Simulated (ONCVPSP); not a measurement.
# How hard is this Fr (Z = 87) ONCV potential?

```json
{
  "Element": "francium",
  "Generator": "ONCVPSP 4.0.1",
  "Type": "optimised norm-conserving Vanderbilt (ONCV)",
  "Functional": "PBEsol",
  "Relativity": "fully relativistic",
  "Frozen core": "[Xe] 4f14 5d10 6s2",
  "Valence charge": "7",
  "Reference configuration": "6p6 7s1",
  "Partial waves": "7s: rc 3.95 bohr, ncon 4, nbas 9, qcut 1.4 1/bohr, 2 projectors, debl 1.7 Ha; 6p: rc 3.45 bohr, ncon 3, nbas 8, qcut 4.9 1/bohr, 2 projectors, debl 3.1 Ha; d scattering state at 0.43 Ha: rc 3.50 bohr, ncon 4, nbas 8, qcut 2.7 1/bohr, 1 projector",
  "Local potential": "polynomial inside 3.25 bohr (lpopt 5, dvloc0 2 Ha)",
  "Core correction": "Teter function fitted to the true core (icmod 2), fcfact 0.7"
}
```

Open shells are filled in proportion to 2j + 1.

In the d channel the program set the typed energies aside and used 0.050 Ha (j = l + 1/2; the other j can differ).

For each optimised wave give the share of its norm inside rc, the residual kinetic energy above qcut (Ha) and the cutoffs (Ha) for errors of 10, 1, 0.1 and 0.01 mHa per electron.

```csv
wave,norm inside rc,residual KE,10 mHa,1 mHa,0.1 mHa,0.01 mHa
7s,0.218,7.3e-04,0.3,0.9,2.9,11.1
s projector 2,0.192,3.6e-01,4.8,16.8,19.8,24.1
6p j=3/2,0.901,2.1e-09,2.1,4.7,6.9,8.4
p projector 2 j=3/2,0.160,7.8e-07,5.2,7.3,9.6,11.0
6p j=1/2,0.957,1.2e-09,2.9,3.8,4.9,6.7
p projector 2 j=1/2,0.176,7.1e-07,4.2,5.6,7.8,10.8
d projector 1 j=5/2,0.468,3.3e-05,1.8,2.6,3.5,4.5
d projector 1 j=3/2,0.498,8.2e-05,2.0,2.8,3.8,7.6
```

The occupied waves need 4.7 Ha and 6.9 Ha for 1 and 0.1 mHa. The cutoffs count occupied waves only; projector 2 of the s channel, the hardest unoccupied one, needs 17 Ha at the loose tolerance. Note: no bound ghost flagged; GHOST(+) flagged for s at 50.4 eV.

Cost: the ONCVPSP run behind this took 9.4 s on one thread (processor not recorded).
